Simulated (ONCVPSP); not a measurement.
## vanadium: ONCV pseudisation with PBEsol, scalar-relativistic reference atom.

Input for ONCVPSP 4.0.1:

```
# ATOM AND REFERENCE CONFIGURATION
# atsym  z   nc   nv     iexc    psfile
  V 23.00    3    4  -116133      upf
#
#   n    l    f
    1    0    2.00
    2    0    2.00
    2    1    6.00
    3    0    2.00
    3    1    6.00
    3    2    4.00
    4    0    1.00
#
# PSEUDOPOTENTIAL AND OPTIMIZATION
# lmax
    2
#
#   l,   rc,      ep,       ncon, nbas, qcut
    0    1.60    0.00    5    8    8.30
    1    1.30    0.00    4    9   10.90
    2    1.35    0.00    4    8   12.10
#
# LOCAL POTENTIAL
# lloc, lpopt,  rc(5),   dvloc0
    4    5    0.85    0.00
#
# VANDERBILT-KLEINMAN-BYLANDER PROJECTORs
# l, nproj, debl
    0    2    1.80
    1    2    1.70
    2    3    1.50
#
# MODEL CORE CHARGE
# icmod, fcfact, rcfact
    0    0.00    0.00
#
# LOG DERIVATIVE ANALYSIS
# epsh1, epsh2, depsh
   -4.00    5.00    0.02
#
# OUTPUT GRID
# rlmax, drl
    6.00    0.01
#
# TEST CONFIGURATIONS
# ncnf
    4
# nvcnf
#   n    l    f
    4
    3    0    2.00
    3    1    6.00
    3    2    3.00
    4    0    2.00
#
    4
    3    0    2.00
    3    1    6.00
    3    2    3.00
    4    0    1.00
#
    4
    3    0    2.00
    3    1    6.00
    3    2    3.00
    4    0    0.00
#
    5
    3    0    2.00
    3    1    6.00
    3    2    2.00
    4    0    2.00
    4    1    1.00
#
```

Command:

```bash
oncvpsp.x < V.dat > V.out
```

Output (shortened: citation, most of the input echo, consistency checks and plot data are left out):

```
ONCVPSP  (Optimized Norm-Conservinng Vanderbilt PSeudopotential)
scalar-relativistic version 4.0.1

#   n    l    f        energy (Ha)
    1    0    2.00    -1.9678591E+02
    2    0    2.00    -2.1966561E+01
    2    1    6.00    -1.8326754E+01
    3    0    2.00    -2.4391430E+00
    3    1    6.00    -1.4859343E+00
    3    2    4.00    -8.9717958E-02
    4    0    1.00    -1.4270263E-01

Reference configufation results
  iterations    36
  all-electron total energy (Ha)   -9.47963834D+02

Begin loop to  construct optimized pseudo wave functions
and semi-local pseudopoentials for all angular momenta

Calculating optimized projector #   1

 for l=   0

    Fraction of norm inside rc  0.946874
    Optimizing pswf for qcut=   8.29 a_B^-1,  ecut=  34.38 Ha
    Residual kinetic energy error=  9.30D-06 Ha

    Energy error per electron        Cutoff
         Ha          eV             Ha
         0.01000     0.27211       18.45
         0.00100     0.02721       25.15
         0.00010     0.00272       29.72
         0.00001     0.00027       35.07

Calculating optimized projector #   2

 for l=   0

    Fraction of norm inside rc  0.039552
    Optimizing pswf for qcut=   8.29 a_B^-1,  ecut=  34.38 Ha
    Residual kinetic energy error=  2.96D-06 Ha

    Energy error per electron        Cutoff
         Ha          eV             Ha
         0.01000     0.27211        5.51
         0.00100     0.02721       20.12
         0.00010     0.00272       26.88
         0.00001     0.00027       31.86

   Wellstate for l =  1  n =  4
     eigenvalue =   0.2141
     asymptotic potential =   0.7141
     half-point radius =  4.0238

Calculating optimized projector #   1

 for l=   1

    Fraction of norm inside rc  0.775619
    Optimizing pswf for qcut=  10.90 a_B^-1,  ecut=  59.39 Ha
    Residual kinetic energy error=  6.14D-08 Ha

    Energy error per electron        Cutoff
         Ha          eV             Ha
         0.01000     0.27211       17.26
         0.00100     0.02721       22.13
         0.00010     0.00272       27.51
         0.00001     0.00027       45.10

Calculating optimized projector #   2

 for l=   1

    Fraction of norm inside rc  0.056295
    Optimizing pswf for qcut=  10.90 a_B^-1,  ecut=  59.39 Ha
    Residual kinetic energy error=  3.51D-08 Ha

    Energy error per electron        Cutoff
         Ha          eV             Ha
         0.01000     0.27211       13.35
         0.00100     0.02721       18.85
         0.00010     0.00272       23.73
         0.00001     0.00027       40.90

   Wellstate for l =  2  n =  4
     eigenvalue =   1.4103
     asymptotic potential =   1.9103
     half-point radius =  2.6239

   Wellstate for l =  2  n =  5
     eigenvalue =   2.9103
     asymptotic potential =   3.4103
     half-point radius =  2.9952

Calculating optimized projector #   1

 for l=   2

    Fraction of norm inside rc  0.485148
    Optimizing pswf for qcut=  12.10 a_B^-1,  ecut=  73.15 Ha
    Residual kinetic energy error=  5.74D-06 Ha

    Energy error per electron        Cutoff
         Ha          eV             Ha
         0.01000     0.27211       40.69
         0.00100     0.02721       51.05
         0.00010     0.00272       59.07
         0.00001     0.00027       67.59

Calculating optimized projector #   2

 for l=   2

    Fraction of norm inside rc  0.184469
    Optimizing pswf for qcut=  12.10 a_B^-1,  ecut=  73.15 Ha
    Residual kinetic energy error=  1.47D-06 Ha

    Energy error per electron        Cutoff
         Ha          eV             Ha
         0.01000     0.27211       42.94
         0.00100     0.02721       53.71
         0.00010     0.00272       61.86
         0.00001     0.00027       68.24

Calculating optimized projector #   3

 for l=   2

    Fraction of norm inside rc  0.096136
    Optimizing pswf for qcut=  12.10 a_B^-1,  ecut=  73.15 Ha
    Residual kinetic energy error=  4.37D-06 Ha

    Energy error per electron        Cutoff
         Ha          eV             Ha
         0.01000     0.27211       44.43
         0.00100     0.02721       55.66
         0.00010     0.00272       64.19
         0.00001     0.00027       70.87

Construct Vanderbilt / Kleinmman-Bylander projectors

B matrix Hermiticity error, ll=   0
   1   2    1.4803E-04

  Orthonormal projector coefficients  1.4573E+01  1.9918E+00

B matrix Hermiticity error, ll=   1
   1   2    1.4201E-04

  Orthonormal projector coefficients  7.6160E+00  1.1287E+00

B matrix Hermiticity error, ll=   2
   1   2    1.4120E-04
   1   3   -1.9958E-04
   2   3    9.3960E-05

  Orthonormal projector coefficients -9.8855E+00 -4.0000E+00 -8.8458E-01

Pseudoatom total energy  -71.284766

Diagnostic tests using Vanderbilt-Kleinman-Bylander pseudopotentials
  1 or more projectors used as specified by nproj input data

   l    rcore       rmatch      e in        delta e   norm test  slope test

   0   1.6064161   1.6551903  -2.4391430   0.0000019   1.0001273   1.0001181
   0   1.6064161   1.6551903  -0.1427026   0.0000022   1.0000282   1.0000229

   1   1.3029529   1.3425134  -1.4859343  -0.0000091   1.0001099   1.0001311
   1   1.3029529   1.3425134   0.2140657   0.0000084   1.0002570   1.0002570

   2   1.3505684   1.3915746  -0.0897180  -0.0000069   1.0000546   0.9999981
   2   1.3505684   1.3915746   1.4102820  -0.0000075   1.0002041   1.0002041
   2   1.3505684   1.3915746   2.9102820   0.0000447   1.0002586   1.0002586

 Testing for bound ghosts
   n   l    E NL Schr. Eq   E Basis Diag.   E Cutoff

   1   0       -2.439141       -2.439140    102.34
   2   0       -0.142700       -0.045715    102.34

   2   1       -1.485943       -1.485604    232.88

   3   2       -0.089725       -0.065882    242.63

 Testing for highly-localized positive-energy ghosts
       l    <radius>/rc     E Basis Diag.   E Cutoff

Test configuration 0

   n   l     f        eae           eps        diff
   1   0  2.0000 -196.78590535
   2   0  2.0000  -21.96656143
   2   1  6.0000  -18.32675375
   3   0  2.0000   -2.43914302   -2.43914109    1.93D-06
   3   1  6.0000   -1.48593434   -1.48594346   -9.12D-06
   3   2  4.0000   -0.08971796   -0.08972488   -6.92D-06
   4   0  1.0000   -0.14270263   -0.14270045    2.18D-06

    Total energies and differences
      AE_ref= -9.47963834D+02  AE_tst= -9.47963834D+02  dif=  0.00D+00
      PS_ref= -7.12847658D+01  PS_tst= -7.12847658D+01  dif= -1.14D-13
      PSP excitation error=  1.14D-13

Test configuration 1

   n   l     f        eae           eps        diff
   1   0  2.0000 -196.91688248
   2   0  2.0000  -22.11901744
   2   1  6.0000  -18.47718504
   3   0  2.0000   -2.57372609   -2.57403041   -3.04D-04
   3   1  6.0000   -1.61501952   -1.61517991   -1.60D-04
   3   2  3.0000   -0.19050676   -0.19014746    3.59D-04
   4   0  2.0000   -0.17331107   -0.17338771   -7.66D-05

    Total energies and differences
      AE_ref= -9.47963834D+02  AE_tst= -9.47985168D+02  dif= -2.13D-02
      PS_ref= -7.12847658D+01  PS_tst= -7.13063055D+01  dif= -2.15D-02
      PSP excitation error=  2.06D-04

Test configuration 2

   n   l     f        eae           eps        diff
   1   0  2.0000 -197.19962580
   2   0  2.0000  -22.39561771
   2   1  6.0000  -18.75431344
   3   0  2.0000   -2.85330077   -2.85355941   -2.59D-04
   3   1  6.0000   -1.89493952   -1.89508669   -1.47D-04
   3   2  3.0000   -0.46505150   -0.46478044    2.71D-04
   4   0  1.0000   -0.40066232   -0.40074095   -7.86D-05

    Total energies and differences
      AE_ref= -9.47963834D+02  AE_tst= -9.47700359D+02  dif=  2.63D-01
      PS_ref= -7.12847658D+01  PS_tst= -7.10213929D+01  dif=  2.63D-01
      PSP excitation error=  1.02D-04

Test configuration 3

psatom: WARNING lschvkbb convergence error n,l,iter=   3   2   5
ea(ii),et,emin,emax -1.055686E-01 -1.161255E-01 -1.161255E-01 -1.161255E-01
run_config: WARNING for fully non-local PS atom, stg. 1
 WARNING no output for configuration 4

Test configuration 4

   n   l     f        eae           eps        diff
   1   0  2.0000 -197.16753045
   2   0  2.0000  -22.40077771
   2   1  6.0000  -18.75607350
   3   0  2.0000   -2.81672407   -2.81695488   -2.31D-04
   3   1  6.0000   -1.84944952   -1.84902633    4.23D-04
   3   2  2.0000   -0.39066261   -0.38853723    2.13D-03
   4   0  2.0000   -0.24123577   -0.24134194   -1.06D-04
   4   1  1.0000   -0.09507639   -0.09507618    2.15D-07

    Total energies and differences
      AE_ref= -9.47963834D+02  AE_tst= -9.47771918D+02  dif=  1.92D-01
      PS_ref= -7.12847658D+01  PS_tst= -7.10941812D+01  dif=  1.91D-01
      PSP excitation error=  1.33D-03
```

The run took about 4.6 s on one core of a shared server CPU.
